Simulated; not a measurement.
A set of 12 reactions (ligand exchange), with CCSD(T)/CBS values in kJ/mol:

| reaction | ΔE |
| --- | --- |
| `[CH3][AlH][OH]` + `NBO` → `[CH3][AlH][O]BN` + H₂O | -3.7 |
| `CB(C)[SiH3]` + `[OH][AlH][CH2]F` → `F[CH2][AlH][O][SiH3]` + `CBC` | -125.5 |
| `CC[Si](O)(O)OC` + NH₃ → `CO[Si](N)(O)O` + `CC` | -70.8 |
| `[CH3][AlH][OH]` + HCl → `[OH][AlH][Cl]` + CH₄ | -174.2 |
| `CN[SiH](N)N` + `N[SiH3]` → `N[SiH](N)N[SiH3]` + CH₃NH₂ | -12.9 |
| `[CH3][Cd][NH2]` + CH₃OH → `C[O][Cd][NH2]` + CH₄ | -20.1 |
| `[Cl][Au]` + `CNC` → `C[N](C)[Au]` + HCl | 86.7 |
| `C=C[Si](O)(O)O` + `CO[SiH](C)O` → `CO[SiH](C)O[Si](O)(O)O` + `C=C` | -134.0 |
| `C[N](C)[GeH3]` + `NCS` → `SC[NH][GeH3]` + `CNC` | -12.0 |
| `[BH2][GeH2][CH2][SiH3]` + `[SH][GeH3]` → `[SiH3][S][GeH3]` + `[BH2][GeH2][CH3]` | -58.9 |
| `OC(=S)[O][GeH3]` + `O=CO` → `O=C[O][GeH3]` + `OC(O)=S` | -0.5 |
| `[OH][Sn][F]` + HBr → `[OH][Sn][Br]` + H–F | -42.8 |

Computed with an electronic-structure code on PBE0-D4/def2-TZVP structures; ΔE is electronic, products minus reactants. CCSD(T)/CBS adds triple-zeta CCSD(T) − MP2 to the extrapolated MP2 energy (def2 sets, frozen cores). This one scheme is used for every species. Functionals use def2-TZVPP. B3LYP here is the variant with VWN-RPA as its local correlation; programs differ in this. def2 core potentials past Kr. For Au, Br, Cd, Ge, Sn outer-core shells are correlated without core-valence functions, which leaves a few kJ/mol of doubt a bond. Scalar relativity is left out up to krypton. One conformer a species, not always the lowest.

Question: Give the mean, mean absolute and largest difference (level minus CCSD(T)/CBS, kJ/mol) for: PBE-D4, r2SCAN-D4, PBE0-D4, B3LYP-D4, ωB97X-V, B2PLYP, PBE0, HF/def2-TZVPP, SCS-MP2/def2-TZVPP, CCSD(T)/def2-TZVPP, MP2/def2-QZVPP, SCS-MP2/def2-QZVPP, HF/CBS(def2), CCSD/CBS(def2). (Estimate.)

Answer: The calculation gave: 
```tsv
level	mean	mean absolute	largest
PBE-D4	3.9	7.4	24.9
r2SCAN-D4	-0.8	3.8	-7.8
PBE0-D4	3.3	4.7	14.6
B3LYP-D4	0.0	2.5	-6.8
ωB97X-V	3.8	4.9	30.4
B2PLYP	-0.5	3.4	7.3
PBE0	4.0	5.5	18.9
HF/def2-TZVPP	-0.8	16.4	91.4
SCS-MP2/def2-TZVPP	-2.0	3.4	-12.8
CCSD(T)/def2-TZVPP	0.3	1.7	-6.9
MP2/def2-QZVPP	-2.4	3.9	-19.7
SCS-MP2/def2-QZVPP	-2.3	3.2	-12.6
HF/CBS(def2)	-1.0	17.4	92.7
CCSD/CBS(def2)	0.4	2.4	15.6
```

The largest T1 diagnostic in the set is 0.029, for `C[N](C)[Au]` (customary mark 0.02).

CCSD(T)/CBS is a level of theory with its own doubt, and the functionals carry their triple-zeta basis error, so these figures describe this set and don't rank the functionals.

Wall times of runs on species here (2 to 19 atoms): PBE-D4/def2-TZVPP single point (44 runs), 0.2 to 15 s each on 2 to 6 threads, plus one NVIDIA H100 GPU for 4 of the runs; r2SCAN-D4/def2-TZVPP single point (44 runs), 0.45 to 18 s each on 2 to 6 threads, plus one NVIDIA H100 GPU for 4 of the runs; PBE0-D4/def2-TZVP relaxation (44 runs), 0.65 s to 3.1 min each on 2 to 6 threads, plus one NVIDIA H100 GPU for 4 of the runs; PBE0-D4/def2-TZVP vibrational analysis (33 runs), 0.8 s to 3.7 min each on 2 to 4 threads. They ran on various AMD EPYC, Arm Neoverse and Intel Xeon processors (where recorded). Some hosts and some GPUs were shared, and the program was a development build.
